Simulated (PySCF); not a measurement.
Computed properties of C3H2F4, SMILES C(=C\F)/C(F)(F)F

C3H2F4, SMILES FC(F)(F)/C=C/F. The structure is a stationary point at ωB97X-D3(BJ)/def2-SVP. The values are those of a single conformer. All values are computed for the isolated molecule unless a solvent is named; none is compared with measurement here.

**Structure.** The optimised structure has Cs symmetry. All 21 harmonic modes at ωB97X-D3(BJ)/def2-SVP (PySCF) are real, so it is a minimum. With heavy atoms numbered as in [F:1]/[CH:2]=[CH:3]/[C:4]([F:5])([F:6])[F:7], the shortest bond between them is F1–C2 at 1.327 Å and the longest C3–C4 at 1.495 Å.

**Vibrations.** The strongest infrared lines (harmonic, unscaled, degenerate partners summed) lie at 1238 cm⁻¹ (320 km/mol, C 77 %, F 22 %), 1155 cm⁻¹ (288 km/mol, C 46 %, F 27 %, H 27 %), 1815 cm⁻¹ (200 km/mol, C 92 %). The softest mode is at 82 cm⁻¹ and the zero-point energy is 31.9 kcal/mol.

**Electronic structure.** ωB97X/def2-TZVP (PySCF) places the frontier levels at -10.95 and 1.57 eV, a gap of 12.52 eV, and gives a dipole moment of 1.18 D and a mean polarisability of 38.1 bohr³. PBE/def2-TZVP (PySCF) at the same geometry gives -7.20 and -1.72 eV, so its gap is 7.04 eV narrower. An orbital gap is neither the optical nor the fundamental gap.

**Excitations.** TDA-M06-2X/def2-SVPD (PySCF) has S1 at 8.14 eV (152 nm, f = 0.021, weak); the most intense of the 10 singlets computed lies at 8.27 eV (f = 0.51). T1 (TDA) is at 4.76 eV, 3.38 eV under S1. TDA-PBE/def2-SVPD (PySCF) puts S1 at 7.55 eV. No vertical singlet excitation falls in the visible range (under 3.1 eV).

**NMR.** GIAO shifts at KT2/pcSseg-1 (PySCF) (non-relativistic, atoms alike by connectivity averaged): ¹³C from 103.8 to 160.0 ppm against TMS; ¹H from 5.7 to 7.6 ppm against TMS; ¹⁹F from -140.9 to -107.4 ppm against CFCl3.
